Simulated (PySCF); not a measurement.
# Zero-point energy and free energy from harmonic frequencies

System: C2H2F3 (SMILES [CH2]C(F)(F)F), doublet, at the geometry optimised at the base level. Level: PBE/3-21G, frequencies (PySCF). Sums are taken with unrounded values, so a last digit can differ.

Electronic energy -374.446386 Eh; harmonic frequencies (cm⁻¹, unscaled): 157, 307, 337, 484, 487, 551, 632, 814, 934, 1092, 1240, 1246, 1447, 3144, 3265. At 298.15 K and 1 atm the ideal-gas enthalpy is -374.403440 Eh and the entropy 73.76 cal/(mol K).

Work out the zero-point energy, the thermal part of the enthalpy and the Gibbs energy.

The frequencies add up to 16138 cm⁻¹; half of that over 219474.6 cm⁻¹/Eh is 0.03677 Eh = 23.07 kcal/mol (the program: 23.07). H - E - ZPE = 3.88 kcal/mol comes from translation, rotation, pV and thermally filled vibrations (RT = 0.592 kcal/mol). TS = 298.15 × 73.76/1000 = 21.99 kcal/mol = 0.03505 Eh, so G = H - TS = -374.43849 Eh.
